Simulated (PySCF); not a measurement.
**Spin states and ions at one geometry of Th(NH2)4**

PySCF 2.14.0, RKS PBE0, Th Stuttgart RSC 1997 with ECP60, N def2-SVP, H def2-SVP; non-relativistic Hamiltonian with scalar-relativistic core potentials where named; density fitting; no spin-orbit coupling; singlets restricted, open shells unrestricted. The geometry is relaxed for charge 0, singlet, vacuum:

```xyz
13

Th    0.0001    0.0000    0.0000
N     1.2932    1.3424    1.2970
H     2.1242    1.0608    1.8170
H     1.2057    2.3517    1.4176
N    -1.2929   -1.2971    1.3424
H    -1.2058   -1.4174    2.3516
H    -2.1244   -1.8167    1.0608
N     1.2932   -1.3424   -1.2970
H     1.2057   -2.3517   -1.4176
H     2.1242   -1.0608   -1.8170
N    -1.2929    1.2971   -1.3424
H    -2.1244    1.8167   -1.0608
H    -1.2058    1.4174   -2.3516
```

Energies count from the relaxed state; an electron taken off or put on is at rest in vacuum. Charges and spins are Mulliken's.

```
                     state  energy (eV)  spin squared  charge on Th1 (e)  spin on Th1 (e)  dipole about the centre of mass (D)
 charge 0, singlet, vacuum         0.00          0.00               0.99             0.00                                 0.00
charge +1, doublet, vacuum         8.10          0.77               1.26            -0.14                                 0.13
```

Question: What does the state charge 0, triplet, vacuum give?

Answer: energy (eV) 4.38, spin squared 2.01, charge on Th1 (e) 0.48, spin on Th1 (e) 0.90, dipole about the centre of mass (D) 0.11.

With an electron taken off (doublet) the charges change, summed by element, by Th +0.26 e, N +0.32 e, H +0.42 e. The vertical ionisation energy is 8.10 eV, against −ε(HOMO) = 6.41 eV of the relaxed state. The level lies 1.7 eV too high, as is usual for semilocal functionals and global hybrids, which keep a self-interaction error.

Open shells may have lower solutions than those found.

Run times: 4 timed runs behind this (inputs of 13 atoms) took 8.7 s to 2.3 min of wall time each, on 4 threads of Arm Neoverse V2. The hosts were shared with other jobs.
